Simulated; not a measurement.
Results at the PBE0-D4/def2-TZVP geometry: size of the dipole moment (ωB97M-V/def2-TZVPP) 2.33 D; HOMO energy (B3LYP/def2-TZVPP) -7.73 eV; HOMO–LUMO gap (PBE/def2-TZVPP) 4.71 eV.

Each molecule was computed in one conformer, which needn't be the lowest.

(1) Which molecule gave them?
A. `CC(C)[S][Al]([CH3])[CH3]`
B. `C=CS[Si](F)(F)F`
C. `C=CSC`
D. `CC(C)S`

Results:

(1) B. The others give `CC(C)[S][Al]([CH3])[CH3]`: 1.64, -6.59, 4.58; `C=CSC`: 1.50, -5.94, 4.10; `CC(C)S`: 1.61, -6.49, 5.08.

B3LYP here is the variant with VWN-RPA as its local correlation; programs differ in this.

Wall-clock times of runs on species here: PBE0-D4/def2-TZVP vibrational analysis (2 runs), 93 s to 3 min each. They ran on 2 to 4 threads (processor not recorded). Development build of the program.
